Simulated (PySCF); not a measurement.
NICS in rings of unrelated molecules.

NICS = −σ at a ghost point: NICS(0) at the centroid of the ring atoms, NICS(1) 1 Å to either side along the normal of their mean plane, zz for the tensor component along that normal. Level: GIAO PBE0/pcSseg-1 (PySCF, non-relativistic, gas phase) on the PBE0-D3(BJ)/def2-SVP geometries, one conformer each. Spin–orbit coupling is left out although an atom past zinc is present. Atom numbers follow the mapped SMILES.

Task: Order these rings by mean NICS(1)zz, lowest (most negative) first (ppm).
A. ring C4–C5–C6–C7–C8–N9 in `[CH3:1][CH2:2][NH:3][c:4]1[cH:5][cH:6][cH:7][cH:8][n:9]1`
B. ring C2–C3–C4 in `[CH3:1][C@@H:2]1[CH2:3][C@H:4]1[Cl:5]`
C. ring C3–B4–C5–C6–C7–C8 in `[Cl:1][CH2:2][C@H:3]1[BH:4][CH2:5][CH2:6][CH2:7][CH2:8]1`
D. ring N2–B4–C5–C6–C8 in `[CH3:1][N+:2]1([CH3:3])[BH2-:4][CH2:5][C@@H:6]([F:7])[CH2:8]1`
E. ring C4–C5–C6–C8–O9 in `[O:1]=[C:2]([Br:3])[c:4]1[cH:5][c:6]([F:7])[cH:8][o:9]1`
F. ring C2–C3–C4–C5 in `[NH2:1][CH:2]1[CH2:3][CH2:4][CH2:5]1`

Result: E (-23.6), A (-21.7), B (-20.6), D (-2.7), F (1.3), C (3.2).

```csv
SMILES,ring,NICS(0),NICS(1),NICS(1)zz,HOMA,rms pucker (Å),ring atoms with four or more neighbours
O=C(Br)c1cc(F)co1,5-membered ring with O; formal bonds all aromatic,-13.7,-10.1,-23.6,0.56,0.00,0
CCNc1ccccn1,6-membered ring with N; formal bonds all aromatic,-6.0,-9.1,-21.7,0.96,0.00,0
C[C@@H]1C[C@H]1Cl,3-membered carbocycle; formal bonds all single,-42.4,-8.5,-20.6,–,0.00,3
C[N+]1(C)[BH2-]C[C@@H](F)C1,5-membered ring with B and N; formal bonds all single,-5.1,-3.1,-2.7,–,0.18,5
NC1CCC1,4-membered carbocycle; formal bonds all single,-4.0,-2.5,1.3,–,0.14,4
ClC[C@H]1BCCCC1,6-membered ring with B; formal bonds all single,1.4,-1.3,3.2,–,0.20,5
```

NICS(0) gives another order. The isotropic NICS(1) gives the same order. HOMA uses Krygowski's 1993 parameters; it is left out where a ring has a four-coordinate atom, a triple bond, no multiple bond or a kind of bond without parameters. NICS(1) and NICS(1)zz are means over the two faces.

Run times: 6 timed runs behind this (PBE0/pcSseg-1 NMR shielding; inputs of 11 to 21 atoms) took 7.6 to 99 s of wall time each (median 30 s), on one thread of Arm Neoverse N1 or Arm Neoverse V1 (where recorded). Some machines were shared with other jobs, which can slow a run.
